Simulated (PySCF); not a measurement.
The multiplicity was assumed; other spin states weren't computed. The geometry has D6h symmetry (within 0.05 Å) and had no frequency check at the DFT level, so a distortion to lower symmetry isn't ruled out.

Delta-SCF ions had no search for a lower state. Excitations are Tamm–Dancoff values on a coarser integration grid. The basis has no diffuse functions, so Rydberg states are missing or too high.

Cartesian coordinates (Å):
```xyz
12

B      2.3473    -0.0037     0.0019
N      2.2860     1.3149    -0.0029
B      1.1770     2.0309    -0.0065
N      0.0043     2.6370    -0.0097
B     -1.1703     2.0346    -0.0084
N     -2.2816     1.3221    -0.0067
B     -2.3473     0.0037    -0.0019
N     -2.2859    -1.3149     0.0030
B     -1.1770    -2.0310     0.0066
N     -0.0043    -2.6371     0.0099
B      1.1703    -2.0347     0.0084
N      2.2815    -1.3221     0.0065
```
Charge 0, spin multiplicity 1.

### Question
Estimate the HOMO, total energy, HOMO–LUMO gap, S1–T1 gap (TDA), vertical ionisation energy (Delta-SCF), T1 excitation (TDA), dipole moment and S1 excitation (TDA) that PBE0-D3(BJ)/def2-SVP // CAM-B3LYP-D3(BJ)/def2-SVP in PySCF 2.14.0 returns for this input.

### Answer

The HOMO is -7.73 eV. The total energy is -477.0521 Ha and the HOMO–LUMO gap comes out as 6.38 eV. The S1–T1 gap (TDA) is 0.18 eV and the vertical ionisation energy (Delta-SCF) is 9.41 eV. The T1 excitation (TDA) comes out as 4.90 eV. The dipole moment is 0.00 D and the S1 excitation (TDA) is 5.08 eV.
